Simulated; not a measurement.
Reactions of CH₈ClNOSi₂, SMILES `CO[SiH2]N[SiH2]Cl`.

Calculated with an electronic-structure code (gas phase, PBE0-D4/def2-TZVP geometries, no zero-point term in ΔE). CCSD(T)/CBS is the MP2 limit (def2-TZVPP, def2-QZVPP) plus CCSD(T) − MP2 in def2-TZVPP, frozen cores. This one scheme is used for every species. Double bonds are as drawn, so ΔE can hold a change between cis and trans. DFT in def2-TZVPP. Elements past krypton have def2 core potentials. For Ge, Sn, Ti outer-core shells are correlated without core-valence functions, which leaves a few kJ/mol of doubt a bond. Scalar relativity is left out up to krypton. Each species was taken in one conformer, which may not be the lowest.

| reaction | CCSD(T)/CBS(def2) (kJ/mol) |
| --- | --- |
| `CO[SiH2]N[SiH2]Cl` + `[NH2][Ge][OH]` → `O[SiH2]N[SiH2]Cl` + `C[O][Ge][NH2]` | -4 |
| `CO[SiH2]N[SiH2]Cl` + `[AlH3]` → `[AlH2][SiH2]Cl` + `CO[SiH2]N` | 73 |
| `CO[SiH2]N[SiH2]Cl` + `C=CC[SiH3]` → `CO[SiH2]C[SiH3]` + `C=CN[SiH2]Cl` | 74 |
| `CO[SiH2]N[SiH2]Cl` + `[CH3][SnH3]` → `CO[SiH2][SnH3]` + `CN[SiH2]Cl` | ? |
| `CO[SiH2]N[SiH2]Cl` + `F[C@H]1[SiH2][C@@H]1Cl` → `CO[SiH2]N[SiH2]F` + `Cl[C@@H]1[SiH2][C@H]1Cl` | ? |
| `CO[SiH2]N[SiH2]Cl` + `[OH][Ti]([F])([Cl])[Cl]` → `CO[SiH2]N[SiH2]O` + `[F][Ti]([Cl])([Cl])[Cl]` | -12 |
| `CO[SiH2]N[SiH2]Cl` + `[AlH2][CH2][SiH3]` → `[SiH3][SiH2]N[SiH2]Cl` + `CO[CH2][AlH2]` | ? |
| `CO[SiH2]N[SiH2]Cl` + `O[SiH2]/C=C/[SiH3]` → `[SiH3]/C=C\[SiH2]Cl` + `CO[SiH2]N[SiH2]O` | 8 |
| `CO[SiH2]N[SiH2]Cl` + `CO[SiH](F)S` → `CO[SiH](F)S[SiH2]Cl` + `CO[SiH2]N` | 3 |
| `CO[SiH2]N[SiH2]Cl` + `NC[SiH2][GeH3]` → `NC[SiH2][SiH2]Cl` + `CO[SiH2][NH][GeH3]` | 86 |

Fill in the missing values. (Best estimate.)

Computed: `CO[SiH2]N[SiH2]Cl` + `[CH3][SnH3]` → `CO[SiH2][SnH3]` + `CN[SiH2]Cl`: +122.9 kJ/mol; `CO[SiH2]N[SiH2]Cl` + `F[C@H]1[SiH2][C@@H]1Cl` → `CO[SiH2]N[SiH2]F` + `Cl[C@@H]1[SiH2][C@H]1Cl`: -77.4 kJ/mol; `CO[SiH2]N[SiH2]Cl` + `[AlH2][CH2][SiH3]` → `[SiH3][SiH2]N[SiH2]Cl` + `CO[CH2][AlH2]`: +226.8 kJ/mol.

Largest T1 diagnostic: 0.024, for `[F][Ti]([Cl])([Cl])[Cl]`.

Wall-clock times of runs on species here (4 to 15 atoms): PBE0-D4/def2-TZVPP single point (29 runs), 0.35 to 15 s each on 2 to 4 threads, plus one NVIDIA H100 GPU for 6 of the runs; PBE0-D4/def2-TZVP vibrational analysis (17 runs), 6 s to 6.3 min each on 2 to 4 threads. They ran on various AMD EPYC, Arm Neoverse and Intel Xeon processors (where recorded). Some hosts and some GPUs were shared with other jobs. The program was a development build.
